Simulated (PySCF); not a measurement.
Pd(PH3)2(C2F4), C2H6F4P2Pd (singlet state).
Cartesian coordinates in Å at the PBE0-D3(BJ)/def2-SVP level; atoms count from 1:
```xyz
15
C2H6F4P2Pd angstrom
Pd     0.0245   -0.0348    0.0092
P      2.3535    0.0601   -0.1941
H      3.1618   -1.0147    0.2645
H      3.1497    1.1051    0.3542
H      2.8913    0.1248   -1.5086
P     -0.7678    2.1652   -0.0286
H      0.0054    3.3600    0.0404
H     -1.7035    2.5250    0.9780
H     -1.5592    2.5543   -1.1430
C     -0.5259   -2.0186    0.1664
F     -0.1613   -2.6693    1.2784
F     -0.3375   -2.7948   -0.9082
C     -1.6790   -1.1770    0.2070
F     -2.3561   -1.0611    1.3567
F     -2.5287   -1.2002   -0.8284
```

Computed, not measured: PySCF, PBE0-D3(BJ)/def2-SVP geometry optimisation, gas phase, def2 core potentials past Kr.

(1) Which atoms are bound to Pd1, and at what distances?

(2) List the angles at Pd1.

(3) Describe the arrangement about Pd1 in numbers.

(4) What are the other bond lengths?

(5) Give some angles away from the centre.

(6) What are the rotational constants (commonest isotopes, rigid rotor)?

Results:

(1) 4 atoms: C13 2.060 Å, C10 2.065 Å, P6 2.339 Å, P2 2.340 Å. The nearest atom not counted as bound is F14, at 2.92 Å (others tie with it).

(2) 
| angle | degrees | distance of the outer atoms (Å) |
| --- | --- | --- |
| P2–Pd1–C13 | 148.6 | 4.24 |
| P6–Pd1–C10 | 144.6 | 4.20 |
| P2–Pd1–C10 | 108.1 | 3.57 |
| P2–Pd1–P6 | 107.3 | 3.77 |
| P6–Pd1–C13 | 104.1 | 3.47 |
| C10–Pd1–C13 | 40.5 | 1.43 |

(3) Angles from 40.5° to 148.6°; τ4 = (360° − α − β)/141° = 0.47 with α and β the two widest (0 for a square, 1 for a tetrahedron). Some of the bound atoms are bonded to each other.

(4) C10–F11 and 3 like bonds 1.339 Å; C10–C13 1.428 Å. (A selection.)

(5) Pd1–C10–F11 117.2°, Pd1–C10–C13 69.6°, F11–C10–F12 110.3°, F11–C10–C13 118.9°.

(6) A = 996.4, B = 735.7, C = 504.5 MHz: an asymmetric top.

Charge 0, singlet. Stationary, but not proved a minimum.

Hardware: an Intel Xeon 6975P-C with one thread, on a shared host. Cost: 4.2 min wall, 0.86 GiB resident at most. This is the geometry optimisation.
